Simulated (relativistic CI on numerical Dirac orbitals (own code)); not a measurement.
# Fm: what numerical and physical settings do to a radial Dirac CI calculation

Reference input:

```
atom Fm  Z=100  charge=0  electrons=100
nucleus A=257  rms_radius_fm=5.8852
hamiltonian dirac-coulomb  breit=on  qed=on  c_scale=1
orbitals kli  potential=per-configuration
slater_scale 1
correlation none
mixing on
grid step=0.0125 r_max=323.6
scf mixing=0.4 start=green max_iterations=150 tolerance=2e-08 node_fill=0.05
configurations
  [Rn] 5f12 7s2
end
```

Computed lowest total energy -34775.78570 Ha, first excitation 4043.0 cm⁻¹, 15 SCF steps. Runs with settings changed; * marks those that are bad on purpose (the QED terms keep the true α when c is scaled):

```
                                                       Changed    Outcome  Lowest level   ΔE (Ha)  First excitation (cm⁻¹)  SCF steps                                                        Message
                                      nuclear radius 5.2967 fm  converged     5f12 3H_6      -5.4                   4042.7         20                                                               
                                                grid step 0.03  converged     5f12 3H_6  0.000639                   4043.0         15                                                               
                                              Slater scale 0.5  converged     5f12 3H_6     0.021                   1787.5         15                                                               
speed of light × 10, SCF tolerance 1e-05, start potential bare  converged     5f12 3H_6      3480                    155.5         17                                                               
                                                    charge 2 *    refused                                                           0  configuration [Rn] 5f12 7s2 has 100 electrons, the ion has 98
                               end of the grid at 48.54 bohr *  converged     5f12 3H_6  5.53e-10                   4043.0         15
```

With so few configurations and no correlation, terms lie too far apart (by 10 to 50 % near neutrality), their order can be wrong, and levels of other configurations are missing.
